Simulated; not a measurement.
Ideal-gas functions of C₂H₄FNSi (`N=C1[SiH2]C1F`) at 600 K and 1 bar, from a frequency run at PBE0-D4/def2-TZVP.

Molar mass 89.14 g/mol, point group C1 (symmetry number 1), electronic degeneracy 1, moments of inertia 107.386, 123.232, 211.827 u Å². Harmonic wavenumbers (cm⁻¹, unscaled): 193, 228, 273, 402, 488, 591, 651, 677, 713, 837, 884, 935, 1025, 1165, 1228, 1349, 1766, 2238, 2273, 3060, 3467.

Use S(trans) = R[1.5 ln M + 2.5 ln T − 1.1517]; rotational temperatures θ = 24.2544 K / I; S(rot) = R[ln(√π/σ · √(T³/θAθBθC)) + 1.5]; for each mode x = 1.438777 ν̃/T, S = R[x/(eˣ − 1) − ln(1 − e⁻ˣ)] and H = RT x/(eˣ − 1); 1 cm⁻¹ = 0.0119627 kJ/mol; R = 8.31446 J/(mol·K).

Task: By hand: the entropy, in J/(mol·K).

Result: Translation 179.4. Rotation: θ = 0.2259, 0.1968, 0.1145 K, giving 119.0. Vibration, mode by mode: 14.79, 13.44, 11.98, 8.93, 7.47, 6.08, 5.41, 5.14, 4.80, 3.79, 3.47, 3.15, 2.66, 2.04, 1.81, 1.44, 0.64, 0.25, 0.23, 0.05, 0.02, in all 97.6. Electronic 0.0. Sum 396.0 J/(mol·K).

Task: By hand: H − E and G − E in kJ/mol, counted from the electronic energy.

Result: Zero-point energy ½ × 24443 × 0.0119627 = 146.2; thermal vibration 33.4; translation, rotation and pV give 4 RT = 20.0. H − E = 199.6 kJ/mol, and G − E = 199.6 − 600 × 396.0/1000 = -38.0 kJ/mol.

Vibration gives 25 % of the entropy. The sum counts one conformer and one mirror image; others add a mixing term.

Wall times of runs on this molecule (9 atoms): PBE0-D4/def2-TZVP relaxation, 32 s; PBE0-D4/def2-TZVP vibrational analysis, 1.8 min. They ran on 2 threads of Intel Xeon 6975P-C. The hosts were shared, so the times are rough. The program was a development build.
